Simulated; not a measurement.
Relative stability

The two ends of one reaction step of CH₁₀OSi₂, singlet (PBE0-D4/def2-TZVP).

A:

```tsv
atom	x (Å)	y (Å)	z (Å)
Si1	-0.9865	0.3337	-1.5187
H2	-0.3627	1.5937	-1.0072
H3	0.1171	-0.6164	-1.8190
H4	-1.6744	0.6788	-2.7915
C5	-2.1707	-0.3666	-0.2589
H6	0.6786	1.1279	0.6988
O7	0.8753	0.4730	1.3732
Si8	2.3567	-0.2500	1.3276
H9	-1.6428	-0.5723	0.6745
H10	-2.9793	0.3373	-0.0508
H11	-2.6141	-1.2969	-0.6207
H12	2.5700	-0.9828	0.0498
H13	3.4553	0.7426	1.4809
H14	2.3771	-1.2019	2.4620
```

B:

```tsv
atom	x (Å)	y (Å)	z (Å)
Si1	-0.4640	-1.0226	-0.6608
H2	-0.5693	2.7941	1.4486
H3	-0.5472	-2.3473	0.0146
H4	-0.0870	-1.2471	-2.0839
C5	-2.0819	-0.1217	-0.5431
H6	-0.3045	2.1676	1.1402
O7	0.7033	-0.1244	0.0660
Si8	2.2905	-0.0860	0.4538
H9	-2.3644	0.0400	0.4996
H10	-2.0240	0.8507	-1.0374
H11	-2.8734	-0.7025	-1.0246
H12	3.1255	-0.1473	-0.7749
H13	2.5589	1.1832	1.1726
H14	2.6375	-1.2366	1.3294
```

Basis: def2-TZVPP; cores frozen in the correlated methods. B3LYP uses VWN-RPA correlation.

Problem. Which structure is lower at CCSD(T), and by how much? (Judge from chemistry; the value comes from the calculation.)

Solution. Computed: B, by 83.6 kJ/mol (electronic energy, against the other). By their contacts, A is a complex of CH₆Si ([CH3][SiH3]) + SiH₄O ([OH][SiH3]) and B is a complex of CH₈OSi₂ ([CH3][SiH2][O][SiH3]) + H₂.

All methods give the same order:

| method | E(B) − E(A) (kJ/mol) |
| --- | --- |
| SPW92 | -68.7 |
| PBE-D4 | -72.5 |
| BLYP-D4 | -83.3 |
| r2SCAN-D4 | -84.8 |
| B97M-V | -82.2 |
| PBE0-D4 | -75.8 |
| B3LYP-D4 | -84.8 |
| r2SCAN0-D4 | -84.8 |
| BHLYP-D4 | -89.4 |
| CAM-B3LYP-D4 | -85.2 |
| wB97X-V | -82.1 |
| wB97M-V | -83.3 |
| B2PLYP | -84.9 |
| PBE-QIDH | -82.5 |
| RPA on PBE | -82.5 |
| HF | -89.3 |
| MP2 | -90.3 |
| CCSD | -83.5 |
| CCSD(T) | -83.6 |

T1 diagnostic: at most 0.011.

Labels in which every atom is bracketed show which atoms are joined, not bond orders.

For scale, one of the runs: CCSD(T)/def2-TZVPP, 286 basis functions, launched by `dft run in.yaml --threads 8 --pin off --events-out ev --progress --plain --max-ram 19148MiB`. The run took 2 min on 8 CPU threads of an Arm Neoverse V1 (shared host), with 8.2 GiB of host memory at its peak.
